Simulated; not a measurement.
A set of 12 reactions (ligand exchange), with CCSD(T)/CBS values in kJ/mol:

```csv
reaction,ΔE
`[SH][GeH]` + H–F → `[F][GeH]` + H₂S,11.4
`O[SiH](O)C[SiH](O)Cl` + CH₃OH → `CO[SiH](O)O` + `C[SiH](O)Cl`,-83.1
`O[SiH](F)[SiH2]I` + `CN[SiH2]Cl` → `CN([SiH2]Cl)[SiH](O)F` + `[SiH3]I`,-79.8
`CCB(F)S` + H–F → `CCB(F)F` + H₂S,-80.0
`CO[SiH](F)N=C=O` + HCl → `O=C=N[SiH](F)Cl` + CH₃OH,19.2
`[CH3][Sn][Br]` + NH₃ → `[CH3][Sn][NH2]` + HBr,108.7
`C[O][GaH][OH]` + H–F → `[OH][GaH][F]` + CH₃OH,-23.9
`[SH][Al]([Cl])[Cl]` + HBr → `[Cl][Al]([Cl])[Br]` + H₂S,-43.2
`C[Si](C)(N)O` + H₂S → `C[Si](C)(N)S` + H₂O,37.9
`F[SiH](F)O[SiH2]S` + `[SiH3]S` → `F[SiH](F)S[SiH3]` + `O[SiH2]S`,67.1
`[OH][In]([F])[Br]` + HBr → `[F][In]([Br])[Br]` + H₂O,-106.7
`[F][AlH][F]` + `C[SeH]` → `C[Se][AlH][F]` + H–F,67.8
```

Gas-phase electronic energies from the program, PBE0-D4/def2-TZVP geometries. CCSD(T)/CBS adds triple-zeta CCSD(T) − MP2 to the extrapolated MP2 energy (def2 sets, frozen cores). This one scheme is used for every species. DFT in def2-TZVPP. B3LYP here is the variant with VWN-RPA as its local correlation; programs differ in this. def2 core potentials past Kr. For Br, Ga, Ge, I, In, Se, Sn outer-core shells are correlated without core-valence functions, which leaves a few kJ/mol of doubt a bond. Scalar relativity is left out up to krypton. Each species was taken in one conformer, which may not be the lowest.

(1) Give the mean, mean absolute and largest difference (level minus CCSD(T)/CBS, kJ/mol) for: PBE-D4, r2SCAN-D4, ωB97M-V, B2PLYP, r2SCAN, PBE0, B3LYP, HF/def2-TZVPP, SCS-MP2/def2-TZVPP, HF/def2-QZVPP, MP2/def2-QZVPP, HF/CBS(def2), MP2/CBS(def2), CCSD/CBS(def2). (Best estimate.)

The largest T1 diagnostic in the set is 0.016, for `[CH3][Sn][NH2]` (customary mark 0.02).

CCSD(T)/CBS is a level of theory with its own doubt, and the functionals carry their triple-zeta basis error, so these figures describe this set and don't rank the functionals.

Answers

(1) The program gave:
| level | mean | mean absolute | largest |
| --- | --- | --- | --- |
| PBE-D4 | 0.7 | 9.1 | 23.5 |
| r2SCAN-D4 | -0.6 | 3.7 | -9.0 |
| ωB97M-V | -1.9 | 4.5 | -12.5 |
| B2PLYP | -0.6 | 6.1 | 11.4 |
| r2SCAN | -0.8 | 4.5 | -10.2 |
| PBE0 | -0.8 | 5.6 | 17.8 |
| B3LYP | -0.5 | 9.0 | -14.5 |
| HF/def2-TZVPP | -4.3 | 18.7 | -32.9 |
| SCS-MP2/def2-TZVPP | -0.9 | 5.6 | -9.2 |
| HF/def2-QZVPP | -4.4 | 20.0 | -34.8 |
| MP2/def2-QZVPP | -0.6 | 2.0 | -7.6 |
| HF/CBS(def2) | -4.4 | 20.2 | -35.0 |
| MP2/CBS(def2) | -0.6 | 3.6 | 6.6 |
| CCSD/CBS(def2) | -0.5 | 3.1 | -5.1 |

Wall times of runs on species here (2 to 14 atoms): PBE-D4/def2-TZVPP single point (37 runs), 0.2 to 12 s each on 2 to 4 threads, plus one NVIDIA H100 GPU for 4 of the runs; B97M-V/def2-TZVPP single point (31 runs), 0.45 to 29 s each on 2 to 4 threads, plus one NVIDIA H100 GPU for one of the runs; MP2/def2-QZVPP single point (26 runs), 3.5 to 38 s each on 2 to 4 threads, plus one NVIDIA H100 GPU for 4 of the runs; PBE0-D4/def2-TZVP vibrational analysis (31 runs), 0.8 s to 6.1 min each on 2 to 4 threads, plus one NVIDIA H100 GPU for 2 of the runs. They ran on various AMD EPYC and Arm Neoverse processors (where recorded). Some hosts and some GPUs were shared, so the times are rough. The program was a development build.
